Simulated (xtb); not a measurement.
xtb input:

```bash
xtb mol.xyz --gfn 2 --sp --chrg 1 --uhf 0
```
mol.xyz:
```
4

Ti     0.14789685     0.00787169    -0.02023071
H     -0.14811705    -0.48549481     1.56461960
H     -1.55716139     0.55491103    -0.43645310
H     -1.54845231    -0.24259329    -0.68309084
```

Q: What final total energy does it print?

A: -2.48672 Eh (GFN2-xTB).

The spin state was set by rule; other spins were not relaxed.
